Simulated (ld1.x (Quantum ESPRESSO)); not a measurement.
Np: TM semilocal pseudisation with LDA (PZ), scalar-relativistic reference atom.

Np (Z = 93), norm-conserving Troullier–Martins (semilocal form), made with ld1.x (Quantum ESPRESSO) 7.5 (LDA (PZ), scalar-relativistic). Core [Xe] 4f14 5d10, reference 5f4 6s2 6p6 6d1 7s1 7p0 (charge +1). Waves: 6p (bound): rc 1.80 bohr; 6d (bound): rc 3.20 bohr; 5f (bound): rc 1.65 bohr; 6s (bound): rc 1.80 bohr. Local part: the s channel. Core correction: none.

Occupied shells without a wave of their own: 7s. They enter only through the test configuration that unscreens the potential.

All-electron outer shells of the reference configuration (LDA (PZ), scalar-relativistic, ld1.x):

```csv
shell,level (eV),outermost node (bohr),outermost maximum (bohr)
5p,-223.54,0.40,0.69
5d,-110.91,0.42,0.78
6s,-56.43,0.76,1.31
6p,-30.36,0.87,1.58
5f,-10.63,0.43,1.02
7s,-9.73,1.70,3.25
6d,-8.13,1.05,2.32
7p,-5.53,2.14,4.34
```

Results:

| Quantity | Value |
| --- | --- |
| Cutoffs needed | 100 Ry and 110 Ry (the cutoffs (Ry, on a coarse ladder) from which the occupation-weighted sum of valence levels, in a spherical-Bessel basis at the reference potential, stays within 10 and 1 mRy of its value at 400 Ry) |
| Ghost test | no extra level below or beside the all-electron valence levels (p, d, f, s tested); the semilocal form is local in each channel, so this says nothing of the separable form that plane-wave codes build from it (spherical-Bessel basis up to 400 Ry, 20 bohr box) |
| Largest excitation error | -520 meV (all-electron minus pseudo) for 5f4 6s2 6p6 6d0 7s0 7p0, out of 7 test configurations |

The potential misses its own reference levels by up to 0.3 eV.

Generation and tests took about 3.4 s on one core of a shared server CPU.
